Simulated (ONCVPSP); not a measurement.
Pseudopotential generation for curium (Cm): ONCV, PBE, scalar-relativistic.

```json
{
 "Element": "curium",
 "Generator": "ONCVPSP 4.0.1",
 "Type": "optimised norm-conserving Vanderbilt (ONCV)",
 "Functional": "PBE",
 "Relativity": "scalar-relativistic",
 "Frozen core": "[Xe] 4f14 5d10",
 "Valence charge": "18",
 "Reference configuration": "5f7 6s2 6p6 6d1 7s0.5 (charge +1.5)",
 "Partial waves": "6s+7s: rc 2.55 bohr, ncon 4, nbas 8, qcut 6 1/bohr, 2 projectors; 6p: rc 2.55 bohr, ncon 3, nbas 7, qcut 5 1/bohr, 2 projectors, debl 1 Ha; 6d: rc 2.95 bohr, ncon 4, nbas 8, qcut 4.9 1/bohr, 2 projectors, debl 3.5 Ha; 5f: rc 1.60 bohr, ncon 4, nbas 8, qcut 11.3 1/bohr, local",
 "Local potential": "the f channel",
 "Core correction": "none"
}
```

In the p channel the program set the typed energies aside and used -1.322, 0.250 Ha.

All-electron outer shells of the reference configuration (PBE, scalar-relativistic, ld1.x):

```csv
shell,level (eV),outermost node (bohr),outermost maximum (bohr)
5d,-131.08,0.40,0.73
6s,-66.11,0.72,1.23
6p,-35.98,0.82,1.49
5f,-16.82,0.40,0.91
7s,-12.81,1.59,3.04
6d,-11.08,0.98,2.17
```

Task: Estimate the cutoffs (Ha) at which the residual kinetic energy of the hardest occupied pseudo-wave falls to 1 and 0.1 mHa per electron.

Result: 48 Ha and 54 Ha.

Task: Does the potential have ghost states?

Result: Ghosts flagged at negative energy: s at -181.5 eV, p at -32.9 eV; GHOST(+) flagged for d at 95.4 eV. A true bound ghost makes a file unfit for plane-wave use.

Task: Which valence shell sets the plane-wave cutoff?

Result: 5f: 48 Ha for 1 mHa per electron, against 10 Ha for 7s.

Task: Tests: 5f7 6s2 6p6 6d1 7s2; 5f7 6s2 6p6 6d1 7s1; 5f7 6s2 6p6 6d1 7s0; 5f7 6s2 6p6 6d0 7s2. Which has the largest error in its energy relative to the reference configuration, and how large is it?

Result: 5f7 6s2 6p6 6d1 7s2, with +7.2 meV (all-electron minus pseudo) on -12.81 eV.

Cost: the ONCVPSP run behind this took 8.6 s on one thread (processor not recorded).
